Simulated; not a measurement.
Species: the tantalum ion Ta49+. Configuration: [Ne] 3s1.75 3p6 3d6.25 (fractional occupations, a model configuration). All-electron calculation, Dirac Kohn-Sham, PBE, spin-unpolarised, spherical densities, finite nucleus; open shells are shared between the two j in proportion to 2j + 1; Fermi nuclear charge, rms radius 5.3507 fm. Program: a radial shooting solver on a logarithmic mesh with Libxc functionals.

Radial electron density D(r) = 4 pi r^2 rho(r):

```
   r/bohr * D(r) (the largest magnitude, 126, reaches the edge; | marks zero)
 0.001063 |   *
 0.001329 |    *
  0.00165 |      *
 0.002048 |        *
 0.002541 |           *
 0.003154 |               *
 0.003914 |                    *
 0.004897 |                          *
 0.006078 |                               *
 0.007543 |                                     *
 0.009362 |                                         *
  0.01162 |                                           *
  0.01442 |                                           *
  0.01804 |                                         *
  0.02239 |                                       *
  0.02779 |                                       *
  0.03449 |                                           *
   0.0428 |                                                 *
  0.05312 |                                                      *
  0.06646 |                                                    *
  0.08249 |                                           *
   0.1024 |                                   *
   0.1271 |                                  *
   0.1577 |                                     *
   0.1973 |                                 *
   0.2448 |                    *
   0.3039 |       *
   0.3771 | *
   0.4681 *
   0.5809 *
```

D(r) has 3 maxima, at r = 0.0128, 0.0557, 0.162 bohr, and minima at 0.0252, 0.115 bohr, inside which lie 2.04, 11.27 electrons.

Time and hardware: the run behind this took 0.09 s of wall time on one thread of Arm Neoverse N1. The host was shared with other jobs.
